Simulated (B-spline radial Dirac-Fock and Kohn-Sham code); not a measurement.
# Elastic scattering of 4.29 keV electrons by the Fm atom

Method: relativistic (Dirac) partial waves in the static field of the Dirac-Fock atom with Furness-McCarthy exchange, without polarisation or absorption potentials. Computed with a B-spline atomic structure program.

Input file task.json (cfg lists n, l and occupation; rrms is the nuclear radius in fm):

```json
{"items": [{
  "Z": 100,
  "q": 0,
  "cfg": [[1, 0, 2], [2, 0, 2], [2, 1, 6], [3, 0, 2], [3, 1, 6], [3, 2, 10], [4, 0, 2], [4, 1, 6], [4, 2, 10], [4, 3, 14], [5, 0, 2], [5, 1, 6], [5, 2, 10], [5, 3, 12], [6, 0, 2], [6, 1, 6], [7, 0, 2]],
  "A": 257,
  "rrms": 5.8852,
  "do": "elastic",
  "energies": [[4290.0, 0]],
  "theta": [5, 10, 15, 20, 25, 30, 35, 40, 45, 50, 55, 60, 65, 70, 75, 80, 85, 90, 95, 100, 105, 110, 115, 120, 125, 130, 135, 140, 145, 150, 155, 160, 165, 170, 175]
}]}
```

Command: `python xray2_run.py task.json out`

```
θ (°)  dσ/dΩ (a₀²/sr)  Sherman function
    5            47.5             0.000
   10            7.49             0.003
   15            2.35             0.004
   20            1.09            -0.004
   25           0.605            -0.020
   30           0.369            -0.032
   35           0.245            -0.022
   40           0.175             0.013
   45           0.130             0.063
   50          0.0981             0.108
   55          0.0740             0.126
   60          0.0561             0.097
   65          0.0434             0.009
   70          0.0356            -0.122
   75          0.0321            -0.236
   80          0.0320            -0.274
   85          0.0341            -0.228
   90          0.0369            -0.137
   95          0.0389            -0.032
  100          0.0388             0.071
  105          0.0360             0.172
  110          0.0304             0.274
  115          0.0228             0.387
  120          0.0149             0.511
  125         0.00863             0.549
  130         0.00650             0.111
  135          0.0106            -0.367
  140          0.0223            -0.378
  145          0.0420            -0.294
  150          0.0687            -0.219
  155           0.100            -0.161
  160           0.134            -0.117
  165           0.166            -0.081
  170           0.192            -0.051
  175           0.209            -0.025
```

The total elastic cross section is 6.09 a₀², the first transport cross section 0.651 a₀² and the second, weighted with (3/2) sin²θ, 0.748 a₀². The mean deflection is ⟨1 − cos θ⟩ = 0.107, and 4.2 % of the collisions scatter beyond 90°.

On this grid of angles the cross section has minima near 80°, 130°.
